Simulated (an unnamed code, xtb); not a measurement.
One start, two levels: C2H7Si (intended: SMILES [CH2][SiH2]C), all coordinates scaled by 1.25.

```xyz
10

C     -0.6746     1.6272    -1.2118
Si     0.6270    -0.1964    -0.6650
C     -0.0428    -1.0156     1.4654
H     -0.2411     2.6104    -2.0166
H     -1.9273     1.7929    -0.7563
H      0.4140    -1.5495    -1.8976
H      2.4009     0.2827    -0.6414
H      0.5499    -0.3177     2.4700
H      0.2828    -2.3261     1.6204
H     -1.3888    -0.9078     1.6331
```
Charge 0, spin multiplicity 2.

With GFN2-xTB as run in xtb 6.7.1 the first stationary point (minimum) lies 7.38 eV below the start; the intended bonds are there; point group Cs.

Question: What does B3LYP (VWN5)/def2-TZVP, unrestricted as run in the unnamed code give from the same start?

Answer: The same connectivity: the first stationary point (minimum) lies 7.48 eV below the start; the intended bonds are there; point group C1.
Bonds (Å): C1–Si2 1.847, C1–H4 1.085, C1–H5 1.085, Si2–C3 1.879, Si2–H6 1.491, Si2–H7 1.487, C3–H8 1.092, C3–H9 1.092, C3–H10 1.093; angles (°): Si2–C1–H4 122.8, Si2–C1–H5 122.9, H4–C1–H5 114.3, C1–Si2–C3 111.7, C1–Si2–H6 109.9, C1–Si2–H7 109.1, C3–Si2–H6 108.9, C3–Si2–H7 110.5, H6–Si2–H7 106.7, Si2–C3–H8 111.2, Si2–C3–H9 110.7, Si2–C3–H10 111.0, H8–C3–H9 108.0, H8–C3–H10 108.0 (the first ones only). GFN2-xTB: This xTB method has no spin polarisation; the multiplicity only sets the occupations.
B3LYP (VWN5): <S²> = 0.75. Bonds are judged by distance (1.2 times the sum of covalent radii, 1.32 for bridging hydrogen, 1.5 where pieces are held stiffly; atoms across a flat four-ring of two O, N, S or halogen bridges, and doubly bridged s-block atoms, are not joined).
